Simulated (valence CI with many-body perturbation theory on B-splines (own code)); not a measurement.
E1 line list for Ra VIII

Level of theory: relativistic CI+MBPT: three valence electrons over a frozen Dirac-Fock core [Xe] 4f14 5d10, a basis of 11 s, 11 p, 9 d, 7 f, 5 g, 2 h, 1 i functions for each j, with the one-electron correlation potential Σ1 (screened to all orders), the two-electron term Σ2, the three-electron term Σ3, Breit, model QED; selected single and double excitations, second order for the rest, scaled by the run's own slope (own B-spline code, finite nucleus).

No measured spectrum was set against this ion. As an estimate, levels hold to about 250 cm⁻¹ or 0.2 % of their energy and the worst to 1 %, as in measured heavy ions of charge 2 to 7; those with d or f electrons hold less well. Core correlation moves these levels by up to 16000 cm⁻¹, and in measured spectra 5 to 20 % of such shifts remained as error; rates that hang on mixing are uncertain with them. The list stops below the first excitations out of the core.

Lines 51 to 100 of 116 in falling wavelength, among levels below 47.051 eV, chosen from the strongest by gf and those to the six lowest levels. Wavelengths and rates use the calculated energies, so an error of 600 cm⁻¹ moves a line at 89.91 nm by 0.54 % and its rate by three times that or more. Electric multipoles are in the length gauge, E1 and E2 with the static RPA response of the core. Weak lines are less certain than strong ones. Lines between different terms over intervals too small for the method are left out, as are lines whose strength nearly cancels. The highest levels of a list are the least certain.

Levels are named by their leading jj configuration (3d3/2^4 stands for four electrons in 3d with j = 3/2), which in mixed levels can hold well under half, so a name can repeat and another be missing. Letters in brackets count levels of one name in rising energy.

```tsv
λ vac (nm)	Upper	Lower	A (s⁻¹)	S (a.u.)
89.91	(6s^2 7p1/2) J=1/2	(6s^2 6d3/2) J=3/2	3.28e+09	2.35e+00
89.69	(6s 6p1/2 6p3/2) J=3/2 [a]	(6s^2 6p3/2) J=3/2	6.63e+07	9.44e-02
89.67	(5f5/2 6s 6p1/2) J=5/2 [a]	(5f5/2 6s^2) J=5/2	8.63e+07	1.84e-01
88.09	(5f7/2 6s 6p1/2) J=7/2 [a]	(5f7/2 6s^2) J=7/2	1.16e+05	3.13e-04
85.69	(5f7/2 6s 6p1/2) J=7/2 [a]	(5f5/2 6s^2) J=5/2	1.06e+08	2.63e-01
85.03	(6s 6p1/2 6d3/2) J=5/2	(6s^2 6d3/2) J=3/2	3.34e+08	6.08e-01
84.47	(5f7/2 6s 6p1/2) J=7/2 [b]	(5f7/2 6s^2) J=7/2	2.20e+08	5.24e-01
83.25	(6s 6p1/2 6d3/2) J=3/2	(6s 6p3/2^2) J=5/2	3.53e+05	4.02e-04
82.35	(5f5/2 6s 6p1/2) J=5/2 [b]	(5f7/2 6s^2) J=7/2	2.61e+08	4.31e-01
82.26	(5f7/2 6s 6p1/2) J=7/2 [b]	(5f5/2 6s^2) J=5/2	2.67e+08	5.86e-01
81.55	(5f7/2 6s 6p1/2) J=9/2	(5f7/2 6s^2) J=7/2	3.58e+08	9.57e-01
80.98	(6s 6p1/2 6p3/2) J=5/2	(6s^2 6p3/2) J=3/2	4.21e+08	6.62e-01
80.25	(5f5/2 6s 6p1/2) J=5/2 [b]	(5f5/2 6s^2) J=5/2	3.73e+08	5.70e-01
79.68	(5f5/2 6s 6p1/2) J=3/2	(5f5/2 6s^2) J=5/2	6.13e+08	6.12e-01
79.05	(6s 6p1/2 6d3/2) J=5/2	(6s 6p3/2^2) J=5/2	1.14e+07	1.67e-02
78.88	(6p1/2^2 6p3/2) J=3/2	(6s 6p1/2 6p3/2) J=1/2	3.73e+08	3.61e-01
77.74	(6s 6p1/2^2) J=1/2	(6s^2 6p1/2) J=1/2	9.21e+08	4.27e-01
75.64	(5f5/2 6s 6p1/2) J=5/2 [c]	(5f7/2 6s^2) J=7/2	3.12e+08	4.00e-01
75.51	(5f7/2 6s 6p1/2) J=7/2 [c]	(5f7/2 6s^2) J=7/2	6.51e+08	1.11e+00
74.77	(6p1/2^2 6p3/2) J=3/2	(6s 6p1/2 6p3/2) J=3/2 [b]	5.67e+08	4.68e-01
73.86	(5f5/2 6s 6p1/2) J=5/2 [c]	(5f5/2 6s^2) J=5/2	2.98e+08	3.56e-01
73.74	(5f7/2 6s 6p1/2) J=7/2 [c]	(5f5/2 6s^2) J=5/2	2.20e+08	3.49e-01
71.72	(6s 6p1/2 6p3/2) J=3/2 [b]	(6s^2 6p3/2) J=3/2	6.63e+08	4.83e-01
68.30	(6s 6p1/2 6p3/2) J=1/2	(6s^2 6p3/2) J=3/2	1.08e+09	3.39e-01
66.80	(6p1/2^2 6p3/2) J=3/2	(6s 6p1/2 6p3/2) J=5/2	3.01e+09	1.77e+00
64.76	(6s 6p1/2 6d3/2) J=3/2	(6s 6p1/2 6p3/2) J=1/2	2.93e+07	1.57e-02
64.76	(6s^2 7p1/2) J=1/2	(6s 6p1/2 6p3/2) J=1/2	1.53e+06	4.11e-04
61.96	(6s 6p1/2 6d3/2) J=3/2	(6s 6p1/2 6p3/2) J=3/2 [b]	6.97e+08	3.27e-01
61.96	(6s^2 7p1/2) J=1/2	(6s 6p1/2 6p3/2) J=3/2 [b]	7.79e+08	1.83e-01
61.85	(6p1/2^2 6p3/2) J=3/2	(6s 6p1/2 6p3/2) J=3/2 [a]	1.02e+09	4.78e-01
59.60	(6s 6p1/2 6d3/2) J=5/2	(6s 6p1/2 6p3/2) J=3/2 [b]	1.06e+07	6.64e-03
57.68	(5f5/2 6s 6p3/2) J=7/2	(5f7/2 6s^2) J=7/2	2.40e+08	1.82e-01
57.58	(5f7/2 6s 6p3/2) J=9/2	(5f7/2 6s^2) J=7/2	2.07e+06	1.95e-03
56.88	(5f5/2 6s 6p3/2) J=5/2	(5f7/2 6s^2) J=7/2	1.03e+06	5.64e-04
56.81	(6s 6p1/2 6p3/2) J=3/2 [a]	(6s^2 6p1/2) J=1/2	3.60e+07	1.30e-02
56.64	(5f5/2 6s 6p3/2) J=7/2	(5f5/2 6s^2) J=5/2	9.48e+06	6.80e-03
56.39	(6s 6p1/2 6d3/2) J=3/2	(6s 6p1/2 6p3/2) J=5/2	5.84e+08	2.07e-01
55.87	(5f5/2 6s 6p3/2) J=5/2	(5f5/2 6s^2) J=5/2	3.68e+08	1.90e-01
55.34	(6s 6p3/2^2) J=5/2	(6s^2 6p3/2) J=3/2	2.80e+07	1.40e-02
54.89	(5f5/2 6s 6p3/2) J=3/2	(5f5/2 6s^2) J=5/2	9.10e+07	2.97e-02
54.43	(6s 6p1/2 6d3/2) J=5/2	(6s 6p1/2 6p3/2) J=5/2	7.18e+08	3.43e-01
52.82	(6s 6p1/2 6d3/2) J=3/2	(6s 6p1/2 6p3/2) J=3/2 [a]	1.85e+08	5.37e-02
52.82	(6s^2 7p1/2) J=1/2	(6s 6p1/2 6p3/2) J=3/2 [a]	4.41e+07	6.41e-03
52.74	(6s^2 6d3/2) J=3/2	(6s^2 6p3/2) J=3/2	2.61e+07	7.56e-03
51.10	(6s 6p1/2 6d3/2) J=5/2	(6s 6p1/2 6p3/2) J=3/2 [a]	2.34e+08	9.25e-02
49.03	(6s 6p1/2 6p3/2) J=3/2 [b]	(6s^2 6p1/2) J=1/2	6.39e+09	1.49e+00
48.80	(6s^2 6d5/2) J=5/2	(6s^2 6p3/2) J=3/2	2.35e+10	8.08e+00
47.82	(6p1/2^2 6p3/2) J=3/2	(6s 6p1/2^2) J=1/2	4.06e+09	8.77e-01
47.41	(6s 6p1/2 6p3/2) J=1/2	(6s^2 6p1/2) J=1/2	1.94e+10	2.04e+00
46.88	(6s 6p3/2^2) J=1/2	(6s^2 6p3/2) J=3/2	9.95e+09	1.01e+00
```

Run time: the calculation behind this took 2.6 min (wall time) on one thread of Intel Xeon at 2.3 GHz. The host was shared with other jobs, which can slow a run.
